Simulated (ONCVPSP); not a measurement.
**Building the ONCV potential for tin (Sn) (PBE, scalar-relativistic).**

```json
{
  "Element": "Sn",
  "Generator": "ONCVPSP 4.0.1",
  "Type": "optimised norm-conserving Vanderbilt (ONCV)",
  "Functional": "PBE",
  "Relativity": "scalar-relativistic",
  "Frozen core": "[Kr]",
  "Valence charge": "14",
  "Reference configuration": "4d10 5s1 5p3",
  "Partial waves": "5s: rc 1.60 bohr, ncon 4, nbas 8, qcut 4.9 1/bohr, 3 projectors, debl 2.5 Ha; 5p: rc 1.85 bohr, ncon 5, nbas 8, qcut 4.3 1/bohr, 2 projectors, debl 4 Ha; 4d: rc 1.00 bohr, ncon 4, nbas 8, qcut 9.3 1/bohr, 2 projectors, debl 2 Ha; f scattering state at 0.1 Ha: rc 1.75 bohr, ncon 4, nbas 8, qcut 6.6 1/bohr, 2 projectors, debl 1.5 Ha",
  "Local potential": "polynomial inside 0.75 bohr (lpopt 2, dvloc0 0 Ha)",
  "Core correction": "Teter function, fcfact 5.25, rcfact 1.65"
}
```

Task: Does this generation succeed?

Result: No. ONCVPSP 4.0.1 stopped with "optimize: ERROR ps0norm > uunorm, code will stop": the continuity conditions at rc already need more norm inside rc than the all-electron wave has, so norm conservation cannot be met. It happened in the s channel.

Time and hardware: the ONCVPSP run behind this lasted 0.27 s of wall time on one thread (processor not recorded).
